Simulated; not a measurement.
Consider the substitution at a C–Si bond: `CC(=N)C[SiH3]` + HCl → `CC(=N)CCl` + SiH₄.

Program: an electronic-structure code. Geometries: PBE0-D4/def2-TZVP. ΔE: electronic, gas phase. CBS: MP2 limit from def2 TZ/QZ plus the TZ coupled-cluster correction, frozen cores. This one scheme is used for every species. DFT in def2-TZVPP. B3LYP here is the variant with VWN-RPA as its local correlation; programs differ in this. One conformer a species, not always the lowest.

(1) Is it downhill or uphill in electronic energy at CCSD(T)/CBS, and by how much? (Best estimate.)

(2) What do these levels give: PBE-D4, r2SCAN-D4, PBE0-D4, B3LYP-D4, ωB97M-V, B2PLYP, r2SCAN, B3LYP, CCSD/def2-TZVPP, MP2/def2-QZVPP, SCS-MP2/def2-QZVPP, CCSD/CBS(def2)? (Best estimate.)

Largest T1 diagnostic among the species: 0.012.

Results:

(1) Computed: Uphill: ΔE = +0.64 eV.

(2) The program gave: PBE-D4 0.62, r2SCAN-D4 0.64, PBE0-D4 0.64, B3LYP-D4 0.60, ωB97M-V 0.63, B2PLYP 0.59, r2SCAN 0.63, B3LYP 0.55, CCSD/def2-TZVPP 0.64, MP2/def2-QZVPP 0.68, SCS-MP2/def2-QZVPP 0.62, CCSD/CBS(def2) 0.64 eV.

The D4 term adds +0.05 eV with B3LYP and +0.03 eV with PBE0; it sums over pairs of atoms, weighted by their polarisabilities, and B3LYP, whose exchange is more repulsive, gets the larger term. In def2-TZVPP, CCSD(T) changes the Hartree–Fock value by +0.11 eV (the triples alone add −0.00 eV) and MP2 changes it by +0.14 eV.

Wall-clock times of runs on species here (2 to 14 atoms): B97M-V/def2-TZVPP single point (2 runs), 0.7 to 2 s each on 2 threads; CCSD(T)/def2-TZVPP single point (4 runs), 0.25 s to 5.3 min each on 2 to 4 threads. The processor was Arm Neoverse V1 (where recorded). Some hosts were shared, so the times are rough. The program was a development build.
